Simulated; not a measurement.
Input:

Input:
```yaml
crystal:
  periodic: [false, false, false]
  atoms:
    - {symbol: C, position_ang: [-1.24318074, 0.11190052, 0.18825336]}
    - {symbol: C, position_ang: [0.13144642, -0.50424647, 0.14631486]}
    - {symbol: C, position_ang: [1.28276793, 0.23416235, -0.37624661]}
    - {symbol: O, position_ang: [1.11457998, 0.01330940, 0.99488164]}
    - {symbol: H, position_ang: [-1.82075830, -0.31680917, 1.00392352]}
    - {symbol: H, position_ang: [-1.76186906, -0.08056460, -0.74840599]}
    - {symbol: H, position_ang: [-1.16836532, 1.18531145, 0.34269690]}
    - {symbol: H, position_ang: [0.14584460, -1.58901035, 0.05389792]}
    - {symbol: H, position_ang: [1.15078242, 1.25862883, -0.70557064]}
    - {symbol: H, position_ang: [2.10390109, -0.29987840, -0.84131157]}
basis:
  gaussian:
    orbitals: def2-TZVP
hamiltonian:
  xc: b3lyp
  dispersion: d3bj
relax: {f_tol: 0.002, max_steps: 150}
```

Question: Which total energy does the run end on?

Answer: -193.19926 Eh (B3LYP-D3(BJ)/def2-TZVP). The basis has 160 functions. The run takes roughly 40 core-seconds.
